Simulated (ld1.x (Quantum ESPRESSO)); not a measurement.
Building the RRKJ potential for U (revPBE, scalar-relativistic).

```json
{"Element": "uranium (U)", "Generator": "ld1.x (Quantum ESPRESSO) 7.5", "Type": "norm-conserving RRKJ (Kleinman–Bylander form)", "Functional": "revPBE", "Relativity": "scalar-relativistic", "Frozen core": "[Xe] 4f14 5d10", "Valence charge": "14", "Reference configuration": "5f3 6s2 6p6 6d1 7s1 7p0 (charge +1)", "Partial waves": "6s (bound): rc 1.55 bohr; 6p (bound): rc 2.80 bohr; 5f (bound): rc 1.45 bohr; 6d (bound): rc 2.95 bohr", "Local potential": "the d channel", "Core correction": "Bessel-smoothed model core inside 1.35 bohr", "rho0": "0.01"}
```

Occupied shells without a wave of their own: 7s. They enter only through the test configuration that unscreens the potential, and ld1.x also counts them in the model core charge.

* Cutoffs needed: 90 Ry and 100 Ry (the cutoffs (Ry, on a coarse ladder) from which the occupation-weighted sum of valence levels, in a spherical-Bessel basis at the reference potential, stays within 10 and 1 mRy of its value at 400 Ry)
* Ghost test: no extra level below or beside the all-electron valence levels (s, p, f, d tested) (spherical-Bessel basis up to 400 Ry, 20 bohr box)
* Configuration tests: 2 of 7 tests not solved or not reliable; not counted: 5f3 6s2 6p6 6d1 7s2 7p0 (pseudo-atom not self-consistent, printed error -2.7 eV); 5f4 6s2 6p6 6d0 7s2 7p0 (solver errors, printed error -1317 eV)

The potential misses its own reference levels by up to 1.2 eV, so it is not fit for use. ld1.x takes every shell without a wave as core, so the model core holds the 7s electrons as well and exchange and correlation see them twice. This cancels in the reference configuration, but the file is broken for other ones, and its errors say nothing about a proper core correction.

Timing: the calculation behind this took 2.8 s of wall time on one thread (processor not recorded).
